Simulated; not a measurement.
All-electron atom: At3+ in [Hg] 6p2.

All-electron calculation, scalar-relativistic Kohn-Sham, r2SCAN, spin-polarised, spherical densities, finite nucleus; open shells are filled with parallel spins first (spin-orbit coupling, left out, can overturn this in heavy ions); meta-GGA in the generalised Kohn-Sham scheme; Fermi nuclear charge, rms radius 5.5391 fm. Program: a radial shooting solver on a logarithmic mesh with Libxc functionals.

Energy parts (eV):
| part | energy |
|---|---|
| total | -622068.69 |
| kinetic | 710236.87 |
| electron-nucleus | -1555849.34 |
| Hartree | 234721.48 |
| exchange-correlation | -11177.70 |

Orbitals (lengths in bohr, moments of r in powers of bohr; <r^-3> diverges for s and p1/2; r(max) is where P^2 peaks):
orbital  occ.  eigenvalue (eV)    r(max)  <r^-3>
1s up       1        -96002.71  0.009300       -
1s down     1        -96002.62  0.009300       -
2s up       1        -17462.02   0.05431       -
2s down     1        -17462.01   0.05431       -
2p up       3        -14857.81   0.04555   34190
2p down     3        -14857.77   0.04555   34190
3s up       1        -4296.418    0.1531       -
3s down     1        -4296.393    0.1532       -
3p up       3        -3554.560    0.1540    8061
3p down     3        -3554.526    0.1540    8061
3d up       5        -2829.814    0.1258   952.0
3d down     5        -2829.779    0.1258   952.0
4s up       1        -1042.828    0.3434       -
4s down     1        -1042.759    0.3434       -
4p up       3        -798.8789    0.3633    2020
4p down     3        -798.8098    0.3633    2020
4d up       5        -525.5245    0.3683   213.6
4d down     5        -525.4449    0.3683   213.6
4f up       7        -227.0323    0.3284   44.92
4f down     7        -226.9410    0.3284   44.93
5s up       1        -220.1316    0.7370       -
5s down     1        -219.9193    0.7372       -
5p up       3        -149.8312    0.8194   405.9
5p down     3        -149.6925    0.8199   405.1
5d up       5         -70.7263    0.9626   31.12
5d down     5         -70.4217    0.9622   31.43
6s up       1         -48.7369     1.692       -
6s down     1         -46.3877     1.667       -
6p up       2         -33.4666     2.026   57.98
6p down     0         -30.5203     2.005   61.17

The highest occupied level is 6p up at -33.467 eV. For comparison, the ionisation energy in NIST's Atomic Spectra Database is 39.650 eV (semi-empirical). In exact Kohn-Sham theory the highest level is minus the ionisation energy, but local and semilocal functionals leave it too shallow, through self-interaction and a potential that decays too fast; potentials with the right tail come closer. The density falls to 0.001 e/bohr^3 at r = 3.74 bohr. Summed over all electrons, <r^2> = 46.55 bohr^2, which gives a Langevin (diamagnetic) susceptibility term of -36.9 x 10^-6 cm^3/mol. Spin moment in Bohr magnetons: 2. The spin density at the nucleus is -34.79 e/bohr^3 (1s -1.92, 2s 0.86, 3s 1.20, 4s 1.09, 5s 4.93, 6s -40.95). The electron density at the nucleus is 3.806e+06 e/bohr^3 (large components only).

The calculation behind this took 0.35 s of wall time on one thread (processor not recorded).
